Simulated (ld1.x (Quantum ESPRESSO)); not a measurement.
BLYP TM dataset for hydrogen, scalar-relativistic all-electron reference.

The input file (ld1.x (Quantum ESPRESSO) 7.5):

```
&input
   title='H', zed=1., rel=1, dft='BLYP', iswitch=3,
   config='1s1 2p-2',
   nld=2, rlderiv=1.40, eminld=-2.0, emaxld=5.0, deld=0.02
 /
 &inputp
   pseudotype=2, tm=.true., lloc=-1, rcloc=0.85,
   nlcc=.false.,
   file_pseudopw='H.UPF', file_wfcaegen='ae.wfc', file_wfcncgen='nc.wfc', file_beta='beta', file_chi='chi'
 /
2
1S  1  0   1.00   0.00  1.30  1.30  0.0
2P  2  1  -2.00   0.45  1.10  1.10  0.0
 &test
   configts(1)='1s1'
 /
```

Command:

```bash
ld1.x < H.in > H.out
```

The program printed (shortened: banner, matrices, multipoles, cross overlaps and the repeated all-electron block are left out):

```
Program LD1 v.7.5
     --------------------------- All-electron run ----------------------------

     H
     scalar relativistic calculation

     atomic number is  1.00
     dft =BLYP   lsd =0 sic =0 latt =0  beta=0.20 tr2=1.0E-14
     Exchange-correlation= BLYP
                           (   1   3   1   3   0   0   0)
     mesh = 929 r(mesh) =  99.48432 a.u. xmin = -7.00 dx = 0.01250
     1 Ry =  13.60569312 eV, c = 137.03599908

     n l     nl                  e(Ry)          e(Ha)          e(eV)
     1 0     1S 1( 1.00)        -0.4801        -0.2400        -6.5315

     final scf error:  4.1E-15 reached in  21 iterations

     Etot =      -0.922660 Ry,      -0.461330 Ha,     -12.553426 eV

     Ekin =       0.905668 Ry,       0.452834 Ha,      12.322243 eV
     Encl =      -1.897518 Ry,      -0.948759 Ha,     -25.817048 eV
     Eh   =       0.580307 Ry,       0.290153 Ha,       7.895477 eV
     Exc  =      -0.511117 Ry,      -0.255558 Ha,      -6.954097 eV

     normalization and overlap integrals

     s(1S/1S) =  1.000000  <r> =   1.6357  <r2> =    3.6711  r(max) =   1.0126

     ------------------------ End of All-electron run ------------------------

     --------------------- Generating NC pseudopotential ---------------------

      Generating local potential from pseudized AE potential:
      Matching radius rcloc =   0.8500

      Local pseudo, rcloc= 0.839 Estimated cut-off energy=    32.51 Ry

      Wfc   1S  rcut= 1.284  Using Troullier-Martins method

      Wfc   2P  rcut= 1.105  Using Troullier-Martins method

     ------------------- End of pseudopotential generation -------------------

     Computing logarithmic derivative in   1.39274
     Computing logarithmic derivative in   1.39274
     Computing the partial wave expansion
     R is outside the sphere for l=    0 j= 0.00
     R is outside the sphere for l=    1 j= 0.00

     ---------------------- Testing the pseudopotential ----------------------

     H
     scalar relativistic calculation

     atomic number is  1.00   valence charge is  1.00
     dft =BLYP   lsd =0 sic =0 latt =0  beta=0.20 tr2=1.0E-14
     mesh = 929 r(mesh) =  99.48432 xmin = -7.00 dx = 0.01250

     n l     nl             e AE (Ry)        e PS (Ry)    De AE-PS (Ry)
     1 0     1S   1( 1.00)       -0.48006       -0.48006        0.00000

     eps = 1.4E-15  iter =  6

     Etot =      -0.922660 Ry,      -0.461330 Ha,     -12.553426 eV
     Etotps =    -0.923975 Ry,      -0.461988 Ha,     -12.571320 eV

     Ekin =       0.870268 Ry,       0.435134 Ha,      11.840594 eV
     Encl =      -1.716129 Ry,      -0.858065 Ha,     -23.349125 eV
     Ehrt =       0.578802 Ry,       0.289401 Ha,       7.875004 eV
     Ecxc =      -0.507832 Ry,      -0.253916 Ha,      -6.909405 eV
     Epseu=      -0.149084 Ry,      -0.074542 Ha,      -2.028388 eV

     ---------------------- End of pseudopotential test ----------------------
```

Generation and configuration tests took about 0.21 s on one core of a shared server CPU.

Transferability test of the new file with ld1.x, input:

```
&input
   title='H', zed=1., rel=1, dft='BLYP', iswitch=2,
   config='1s1 2p-2'
 /
 &test
   file_pseudo='H.UPF', nconf=2,
   configts(1)='1s1',
   configts(2)='1s0.5'
 /
```

```bash
ld1.x < H.test.in > H.test.out
```

Pseudopotential blocks of its output, shortened (energy terms left out):

```
     ---------------------- Testing the pseudopotential ----------------------

     n l     nl             e AE (Ry)        e PS (Ry)    De AE-PS (Ry)
     1 0     1S   1( 1.00)       -0.48006       -0.48006        0.00000

     eps = 7.7E-15  iter =  3

     Etot =      -0.922660 Ry,      -0.461330 Ha,     -12.553426 eV
     Etotps =    -0.923975 Ry,      -0.461988 Ha,     -12.571321 eV

     ---------------------- End of pseudopotential test ----------------------

          ---------------------- Testing the pseudopotential ----------------------

     n l     nl             e AE (Ry)        e PS (Ry)    De AE-PS (Ry)
     1 0     1S   1( 0.50)       -0.93833       -0.93731       -0.00102

     eps = 7.7E-15  iter =  7

     Etot =      -0.571051 Ry,      -0.285525 Ha,      -7.769542 eV
     Etotps =    -0.571844 Ry,      -0.285922 Ha,      -7.780337 eV
     dEtot_ae =       0.351609 Ry
     dEtot_ps =       0.352131 Ry,   Delta E=      -0.000522 Ry

     ---------------------- End of pseudopotential test ----------------------
```
